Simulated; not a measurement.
Question: The californium ion Cf0.6+, configuration [Hg] 5f10 6p5.4 7s2 (fractional occupations, a model configuration). Calculated with a radial shooting solver on a logarithmic mesh with Libxc functionals: Dirac Kohn-Sham, LDA (Slater exchange, Perdew-Wang correlation), spin-unpolarised, spherical densities, point nucleus; open shells are shared between the two j in proportion to 2j + 1. Some entries of the table are withheld. Estimate them.

orbital     occ.  eigenvalue (eV)  <1/r> (bohr^-1)  r(max) (bohr)
1s1/2          2        -135362.1            138.9       0.007188
2s1/2          2        -25910.73            35.60        0.04391
2p1/2          2        -25028.51            35.43        0.03074
2p3/2          4        -19760.62            24.52        0.04051
3s1/2          2        -6673.253            12.83         0.1245
3p1/2          2        -6273.595            12.70         0.1148
3p3/2          4        -5039.624            9.804         0.1340
3d3/2          4        -4425.277              (1)         0.1025
3d5/2          6        -4184.770              (2)         0.1075
4s1/2          2        -1764.230            5.500         0.2762
4p1/2          2        -1581.304              (3)         0.2716
4p3/2          4        -1249.175              (4)         0.3083
4d3/2          4        -963.8946            4.212         0.2950
4d5/2          6        -904.3802            4.020         0.3052
4f5/2          6        -528.1253            3.778         0.2554
4f7/2          8        -511.8113            3.706         0.2598
5s1/2          2        -406.8304            2.489         0.5639
5p1/2          2        -332.4378            2.374         0.5765
5p3/2          4        -247.4947            1.992         0.6504
5d3/2          4        -139.6951              (5)         0.6915
5d5/2          6        -127.1082              (6)         0.7150
6s1/2          2         -62.5203            1.036          1.187
6p1/2        1.8         -40.5860           0.9167            (7)
6p3/2        3.6         -27.3209           0.7503            (8)
5f5/2    4.28571         -11.2305            1.162         0.8642
5f7/2    5.71429          -9.5849            1.124         0.8827
7s1/2          2          -8.1351           0.3543          3.072

Answer: 
(1) 3d3/2 <1/r> (bohr^-1): 9.711
(2) 3d5/2 <1/r> (bohr^-1): 9.170
(3) 4p1/2 <1/r> (bohr^-1): 5.381
(4) 4p3/2 <1/r> (bohr^-1): 4.383
(5) 5d3/2 <1/r> (bohr^-1): 1.772
(6) 5d5/2 <1/r> (bohr^-1): 1.695
(7) 6p1/2 r(max) (bohr): 1.288
(8) 6p3/2 r(max) (bohr): 1.502

The calculation behind this needed 0.21 s (wall time) on one thread (processor not recorded).
